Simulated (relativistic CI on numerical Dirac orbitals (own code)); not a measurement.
Cm XXXVIII: q coefficients and field-shift factors

These numbers are calculated, not measured: Dirac-Coulomb-Breit CI, separate exchange-only KLI orbitals for each configuration, derivatives by finite differences, unscaled Slater integrals, QED left out (own radial code, finite nucleus).

Configurations in the expansion (outside the closed core [Ar] 3d10 4s2): 4p⁶4d¹⁰4f¹³, 4p⁶4d¹⁰4f¹²5s, 4p⁶4d⁹4f¹⁴, 4p⁶4d¹⁰4f¹¹5s², 4p⁶4d¹⁰4f¹²5p, 4p⁵4d¹⁰4f¹⁴, 4p⁶4d¹⁰4f¹²5d, 4p⁶4d⁹4f¹³5s. Levels of other configurations are missing.

With x = (α/α₀)² − 1 an excitation energy changes as ω = ω₀ + qx; K = 2q/ω₀ is the relative enhancement. Terms are leading LS components, so labels can repeat. The field-shift factor is F = δν/δ⟨r²⟩ for the transition from the lowest level.

Lowest level 4p⁶4d¹⁰4f¹³ ²F°7/2.

| Level | ω₀ (cm⁻¹) | q (cm⁻¹) | F (GHz/fm²) |
| --- | --- | --- | --- |
| 4p⁶4d¹⁰4f¹³ ²F°5/2 | 121262 | 112000 | 16.3 |
| 4p⁶4d¹⁰4f¹²5s ⁴H13/2 | 1790281 | -1.847e+06 | 6150 |
| 4p⁶4d¹⁰4f¹²5s ²H11/2 | 1804245 | -1.841e+06 | 6130 |
| 4p⁶4d¹⁰4f¹²5s ⁴F9/2 | 1807697 | -1.848e+06 | 6150 |
| 4p⁶4d¹⁰4f¹²5s ²F7/2 | 1816522 | -1.843e+06 | 6140 |
| 4p⁶4d¹⁰4f¹²5s ²D5/2 | 1860774 | -1.842e+06 | 6150 |
| 4p⁶4d¹⁰4f¹²5s ²D3/2 | 1862299 | -1.838e+06 | 6150 |
| 4p⁶4d¹⁰4f¹²5s ⁴H11/2 | 1912498 | -1.734e+06 | 6160 |
| 4p⁶4d¹⁰4f¹²5s ⁴H9/2 | 1912576 | -1.733e+06 | 6160 |
| 4p⁶4d¹⁰4f¹²5s ⁴F7/2 | 1926859 | -1.734e+06 | 6170 |
| 4p⁶4d¹⁰4f¹²5s ²G9/2 | 1930986 | -1.732e+06 | 6160 |
| 4p⁶4d¹⁰4f¹²5s ⁴F5/2 | 1936301 | -1.732e+06 | 6160 |
| 4p⁶4d¹⁰4f¹²5s ²F7/2 | 1938176 | -1.729e+06 | 6150 |

At this charge energies of transitions that change n are usually good to better than 1 %, and those within a shell (Δn = 0) to a few per cent.

Which transition from the lowest level has the largest |K|?

4p⁶4d¹⁰4f¹²5s ⁴H13/2 at 1790281 cm⁻¹, K = -2.06.
